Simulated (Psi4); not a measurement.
I4Zr, singlet, geometry from GFN2-xTB (such geometries of metal compounds can be far from the true shape) (core potentials on I, Zr).

Here is a job for Psi4.
```
memory 2 GB

molecule {
0 1
  Zr   -0.00000000    0.00000000   -0.00000000
  I     2.18545725   -0.64946479   -1.61123517
  I     0.86527892    0.40345503    2.62347539
  I    -1.19847694    2.33403420   -0.95396228
  I    -1.85225923   -2.08802445   -0.05827794
}

set basis def2-svp

energy('m06-2x')
print_variables()
```

Task: What is the computed number of basis functions (M06-2X/def2-SVP (Psi4))?

Result: 135

Task: Estimate the total energy that M06-2X/def2-SVP returns for this input.

Result: -1237.7248 Eh

Task: Give the nuclear repulsion energy at the level M06-2X/def2-SVP.

Result: 662.7331 Eh

Task: Estimate the dipole moment that M06-2X/def2-SVP returns for this input.

Result: 0.00 D

Task: Roughly what does it cost on one core?

Result: about 28 core-seconds (a rough figure).
